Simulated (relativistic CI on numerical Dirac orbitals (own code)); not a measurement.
Slater and spin-orbit integrals, Lv LX

Computed by Dirac-Coulomb-Breit CI, KLI orbitals optimised for each configuration, QED by a radiative potential, unscaled Slater integrals (own radial code, finite nucleus).

Slater integrals F^k, G^k are unscaled and averaged over j, outside the closed core [Ar] 3d10; ζ comes from projecting the Hamiltonian with its Breit term on Σ l·s of the shell.

- 4s2 4p6 4d10 4f11: F^2(4f,4f) = 474880, F^4(4f,4f) = 311360, F^6(4f,4f) = 228310, ζ(4f) = 110230 cm⁻¹; <r>(4f) = 0.2238, <r^2>(4f) = 0.05693 (bohr units).
- 4s2 4p6 4d9 4f12: ζ(4d) = 510820, F^2(4f,4f) = 474330, F^4(4f,4f) = 310980, F^6(4f,4f) = 228020, F^2(4d,4f) = 415790, F^4(4d,4f) = 269400, G^1(4d,4f) = 415560, G^3(4d,4f) = 289040, G^5(4d,4f) = 213090, ζ(4f) = 109690 cm⁻¹; <r>(4d) = 0.2412, <r^2>(4d) = 0.06676, <r>(4f) = 0.2241, <r^2>(4f) = 0.05705 (bohr units).
- 4s2 4p6 4d8 4f13: F^2(4d,4d) = 411690, F^4(4d,4d) = 279450, ζ(4d) = 510540, F^2(4d,4f) = 415590, F^4(4d,4f) = 269290, G^1(4d,4f) = 415740, G^3(4d,4f) = 289060, G^5(4d,4f) = 213060, ζ(4f) = 109150 cm⁻¹; <r>(4d) = 0.2413, <r^2>(4d) = 0.06682, <r>(4f) = 0.2243, <r^2>(4f) = 0.05716 (bohr units).

**Question.** Give the Racah parameters of the d shell in 4s2 4p6 4d8 4f13.

**Answer.** B = F²/49 − 5F⁴/441 = 5233 cm⁻¹ and C = 35F⁴/441 = 22179 cm⁻¹.

Averages of the first 10 configurations, taken without configuration mixing, which lowers the lowest level and can move excited configurations by several eV; other configurations of the list can lie among them:

| Configuration | Parity | States | Average energy above the lowest level (eV) |
| --- | --- | --- | --- |
| 4s2 4p6 4d10 4f11 | odd | 364 | 74.3 |
| 4s2 4p6 4d9 4f12 | even | 910 | 668.9 |
| 4s2 4p6 4d8 4f13 | odd | 630 | 1268.0 |
| 4s2 4p6 4d10 4f10 5s | even | 2002 | 616.8 |
| 4s2 4p6 4d10 4f9 5s2 | odd | 2002 | 1177.8 |
| 4s2 4p5 4d10 4f12 | odd | 546 | 1494.8 |
| 4s2 4p6 4d10 4f10 5p | odd | 6006 | 995.3 |
| 4s2 4p6 4d9 4f10 5s2 | even | 10010 | 1762.5 |
| 4s2 4p4 4d10 4f13 | odd | 210 | 2916.8 |
| 4s 4p6 4d10 4f12 | even | 182 | 2415.5 |

Run time: the calculation behind this took 3 s on one thread (processor not recorded).
